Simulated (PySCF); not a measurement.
**Nuclear quadrupole coupling in `C=C(C)[Si]([SiH3])([SiH3])[SiH2]Cl`**

Species: C₃H₁₃ClSi₄.
Numbering: `[CH2:1]=[C:2]([CH3:3])[Si:4]([SiH3:5])([SiH3:6])[SiH2:7][Cl:8]` (hydrogens: H9, H10 on C1; H11, H12, H13 on C3; H14, H15, H16 on Si5; H17, H18, H19 on Si6; H20, H21 on Si7)

Geometry (GFN2-xTB, Å), atoms numbered from 1 in this order:
```
atom  x, y, z in Å
C1     1.2789   -1.5288    1.5415
C2     1.1660   -0.6359    0.5682
C3     2.3679   -0.1692   -0.1937
Si4   -0.4918    0.1468    0.0406
Si5   -0.2778    2.4602    0.4162
Si6   -0.8016   -0.3671   -2.2349
Si7   -2.1644   -0.8056    1.3645
Cl8   -3.8853    0.0848    0.7128
H9     0.4244   -1.8748    2.1002
H10    2.2300   -1.9548    1.8268
H11    3.2802   -0.6400    0.1678
H12    2.2527   -0.4009   -1.2519
H13    2.4736    0.9114   -0.1033
H14    0.4288    2.7821    1.6608
H15    0.4735    3.1241   -0.6559
H16   -1.5853    3.1131    0.4833
H17   -2.1288    0.0378   -2.6976
H18    0.1686    0.3235   -3.0930
H19   -0.6592   -1.7965   -2.5306
H20   -2.4169   -2.2420    1.2251
H21   -2.1423   -0.5512    2.8072
```

Field gradients from the PBE0/pcSseg-1 density (PySCF, non-relativistic), principal values in atomic units, ordered |Vxx| ≤ |Vyy| ≤ |Vzz|:

```json
{"atom": "Cl8", "Vxx": "-1.0989", "Vyy": "-1.1043", "Vzz": "2.2033"}
```

Question: Find the asymmetry η = (Vxx − Vyy)/Vzz and the couplings χ = eQV/h (234.96 MHz × Q in barn × V in au), with Q(35Cl) = −0.0817 b.

Answer: 
```csv
atom,environment,nucleus,η,χzz (MHz),χxx (MHz),χyy (MHz)
Cl8,silicon-bound chlorine,35Cl,0.00,-42.30,21.10,21.20
```

The gradient is axial or nearly so (η below 0.05) at Cl8. 

Question: What is Vzz at Cl8 in SI units (1 au = 9.71736 × 10²¹ V/m²)?

Answer: 2.2033 au = 21.410 × 10²¹ V/m².

Were the hydrogens deuterons (Q(2H) = 0.00286 b), χzz would run from 108 kHz (H21 and H20) to 227 kHz (H9).

One conformer (not necessarily the lowest) at the GFN2-xTB geometry, without solvent, vibrations or thermal averaging. GFN2-xTB bond lengths can be off by several hundredths of an ångström, more for odd bonds, and the gradients follow them. The small basis limits the accuracy of the gradients.

Timing: the PBE0/pcSseg-1 NMR shielding run behind this (21 atoms in its input) took 41 s of wall time on one thread of Intel Xeon 6975P-C, with a peak memory of 1.1 GiB. The host was shared with other jobs.
